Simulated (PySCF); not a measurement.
A geometry optimisation, step by step.

Species: C₃H₁₀Si₂.
SMILES with atom numbers: `[CH3:1][SiH:2]1[CH2:3][SiH2:4][CH2:5]1` (hydrogens: H6, H7, H8 on C1; H9 on Si2; H10, H11 on C3; H12, H13 on Si4; H14, H15 on C5)

Method: PBE0-D3(BJ)/def2-SVP geometry optimisation, gas phase in PySCF; density fitting, grid level 1; the optimiser is geomeTRIC in internal coordinates, started from a GFN2-xTB structure with every atom displaced at random (about 0.01 Å). The frame can shift and turn from step to step; on so coarse a grid that alone can change the energy by a few meV, and forces under 0.02 eV/Å are noise.

Step 0: E = -19012.0994 eV, largest atomic force 2.371 eV/Å
```
atom  x, y, z in Å  |  force x, y, z in eV/Å
C1      2.151   -0.325   -0.533   -1.345   1.902   0.440
Si2     0.620   -0.347    0.615   -0.420   0.276  -0.926
C3     -0.947   -1.171   -0.168    0.397   0.122   0.643
Si4    -1.848    0.497   -0.203    0.144  -0.408   0.300
C5     -0.371    1.296    0.649    0.086   0.131   0.904
H6      2.544   -1.287   -0.675    0.783  -1.837  -0.207
H7      1.871    0.083   -1.516   -0.098  -0.042  -0.054
H8      2.930    0.340   -0.141    0.128  -0.006   0.176
H9      1.009   -0.860    1.956   -0.026  -0.075   0.152
H10    -1.389   -1.926    0.482   -0.280  -0.253   0.220
H11    -0.780   -1.634   -1.121    0.164  -0.473  -0.932
H12    -3.113    0.515    0.592   -0.044   0.025   0.062
H13    -2.175    1.013   -1.558    0.064   0.063  -0.186
H14    -0.592    1.671    1.669    0.025  -0.093  -0.168
H15     0.075    2.120    0.117    0.422   0.668  -0.424
```

Step 1: E = -19012.2478 eV, largest atomic force 0.507 eV/Å
```
atom  x, y, z in Å  |  force x, y, z in eV/Å
C1      1.933   -0.204   -0.897    0.288  -0.411   0.070
Si2     0.682   -0.302    0.495    0.024  -0.118   0.174
C3     -0.891   -1.253   -0.028    0.122   0.050  -0.021
Si4    -1.799    0.412    0.107   -0.213   0.152  -0.233
C5     -0.275    1.324    0.788    0.092  -0.108  -0.222
H6      2.362   -1.214   -1.091   -0.155   0.367   0.033
H7      1.474    0.157   -1.828   -0.060   0.019  -0.020
H8      2.765    0.469   -0.638    0.013   0.022  -0.013
H9      1.279   -0.839    1.759    0.124  -0.015  -0.038
H10    -1.245   -2.029    0.670    0.058   0.090   0.040
H11    -0.822   -1.712   -1.029   -0.100   0.113   0.045
H12    -2.973    0.407    1.032   -0.047  -0.009   0.013
H13    -2.222    0.944   -1.231   -0.039  -0.021   0.063
H14    -0.364    1.628    1.839   -0.004  -0.052   0.132
H15     0.089    2.194    0.218   -0.104  -0.079  -0.024
```

Step 2: E = -19012.2687 eV, largest atomic force 0.155 eV/Å
```
atom  x, y, z in Å  |  force x, y, z in eV/Å
C1      1.951   -0.208   -0.888    0.109  -0.105   0.035
Si2     0.692   -0.312    0.497   -0.107  -0.018   0.053
C3     -0.894   -1.240   -0.026    0.081   0.004  -0.021
Si4    -1.817    0.418    0.101    0.002   0.032  -0.038
C5     -0.276    1.309    0.776    0.044  -0.015  -0.018
H6      2.377   -1.205   -1.092   -0.027   0.070  -0.009
H7      1.485    0.160   -1.815   -0.017   0.014   0.003
H8      2.781    0.468   -0.628   -0.014   0.009  -0.004
H9      1.308   -0.851    1.752    0.043   0.000  -0.031
H10    -1.242   -2.009    0.680    0.006   0.003   0.027
H11    -0.845   -1.694   -1.028   -0.056  -0.001  -0.008
H12    -2.988    0.412    1.034   -0.007   0.000  -0.013
H13    -2.256    0.946   -1.231   -0.025  -0.002   0.018
H14    -0.360    1.610    1.832   -0.005  -0.006   0.008
H15     0.078    2.178    0.200   -0.026   0.016  -0.003
```

Step 3: E = -19012.2708 eV, largest atomic force 0.054 eV/Å
```
atom  x, y, z in Å  |  force x, y, z in eV/Å
C1      1.959   -0.210   -0.883    0.016  -0.006   0.013
Si2     0.691   -0.316    0.495   -0.053   0.004  -0.006
C3     -0.897   -1.239   -0.027    0.040  -0.002  -0.018
Si4    -1.820    0.421    0.099    0.017  -0.001   0.013
C5     -0.275    1.307    0.772    0.024  -0.004   0.004
H6      2.386   -1.202   -1.096    0.005  -0.014  -0.012
H7      1.491    0.165   -1.807    0.001   0.010   0.000
H8      2.786    0.467   -0.618   -0.009   0.007   0.004
H9      1.317   -0.858    1.745    0.007  -0.001  -0.003
H10    -1.242   -2.005    0.685   -0.003   0.005   0.010
H11    -0.862   -1.694   -1.029   -0.021  -0.013   0.001
H12    -2.988    0.414    1.035   -0.006   0.002  -0.006
H13    -2.269    0.947   -1.228   -0.007   0.002   0.000
H14    -0.358    1.606    1.828   -0.008   0.002  -0.006
H15     0.074    2.177    0.195   -0.002   0.009   0.006
```

Step 4: E = -19012.2712 eV, largest atomic force 0.021 eV/Å
```
atom  x, y, z in Å  |  force x, y, z in eV/Å
C1      1.962   -0.210   -0.882   -0.011   0.008  -0.002
Si2     0.690   -0.319    0.493   -0.006   0.003  -0.015
C3     -0.899   -1.240   -0.028    0.014   0.000  -0.017
Si4    -1.820    0.421    0.099    0.003  -0.005   0.015
C5     -0.273    1.306    0.770    0.008  -0.002   0.005
H6      2.390   -1.200   -1.100    0.006  -0.013  -0.005
H7      1.497    0.171   -1.804    0.006   0.005   0.000
H8      2.787    0.468   -0.610   -0.002   0.002   0.006
H9      1.318   -0.862    1.741   -0.004  -0.001   0.003
H10    -1.244   -2.002    0.687   -0.003   0.006   0.007
H11    -0.872   -1.697   -1.029   -0.006  -0.010   0.005
H12    -2.987    0.416    1.035   -0.002   0.001  -0.003
H13    -2.274    0.948   -1.227    0.002   0.002  -0.002
H14    -0.357    1.604    1.826   -0.005   0.002  -0.003
H15     0.075    2.177    0.195    0.003   0.002   0.004
```

Question: Summarise the path.

Answer: The energy falls by 0.1718 eV from step 0 to step 4; nine tenths of that is first reached at step 2. It falls at every step. The largest force goes from 2.371 to 0.021 eV/Å. Among the bonds C1–H6 changes most, from 1.049 to 1.101 Å; the atoms move by 0.075 Å rms after alignment.

The cost below is that of the whole optimisation. Time: 56 s; peak memory 0.51 GiB. Hardware: Arm Neoverse N1, one thread, no GPU, shared host.
